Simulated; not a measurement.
Species: neutral thorium. Configuration: [Hg] 6p5.5 6d2 7s2 7d0.5 (fractional occupations, a model configuration). Calculated with a radial shooting solver on a logarithmic mesh with Libxc functionals: Dirac Kohn-Sham, PBE, spin-unpolarised, spherical densities, finite nucleus; open shells fill j = l - 1/2 first; Fermi nuclear charge, rms radius 5.7848 fm.

Radial electron density D(r) = 4 pi r^2 rho(r):

```
   r/bohr * D(r) (the largest magnitude, 173, reaches the edge; | marks zero)
 0.003386 |                          *
  0.00407 |                              *
 0.004853 |                                  *
 0.005833 |                                      *
 0.006956 |                                         *
 0.008361 |                                           *
  0.00997 |                                           *
  0.01198 |                                         *
  0.01429 |                                       *
  0.01718 |                                      *
  0.02048 |                                      *
  0.02462 |                                         *
  0.02936 |                                              *
  0.03529 |                                                   *
  0.04208 |                                                      *
  0.05058 |                                                    *
  0.06031 |                                                *
   0.0725 |                                            *
  0.08645 |                                             *
   0.1039 |                                                  *
   0.1239 |                                                    *
   0.1489 |                                              *
   0.1776 |                                    *
   0.2135 |                               *
   0.2546 |                                  *
    0.306 |                                     *
   0.3649 |                                *
   0.4386 |                     *
    0.523 |              *
   0.6286 |           *
   0.7496 |          *
    0.901 |       *
    1.074 |    *
    1.291 |   *
     1.54 |  *
    1.851 | *
    2.207 |*
    2.653 |*
    3.164 |*
    3.803 *
    4.535 *
    5.451 *
      6.5 *
    7.813 *
    9.316 *
     11.2 *
    13.35 *
    16.05 *
    19.14 *
    23.01 *
    27.43 *
    32.98 *
```

D(r) has 5 maxima, at r = 0.00920, 0.0434, 0.121, 0.301, 14.1 bohr, and minima at 0.0186, 0.0767, 0.215, 9.17 bohr, inside which lie 2.06, 10.92, 30.06, 89.56 electrons.

Cost: the calculation behind this took 0.34 s of wall time on one thread of Arm Neoverse N1. The host was shared with other jobs, which can slow a run.
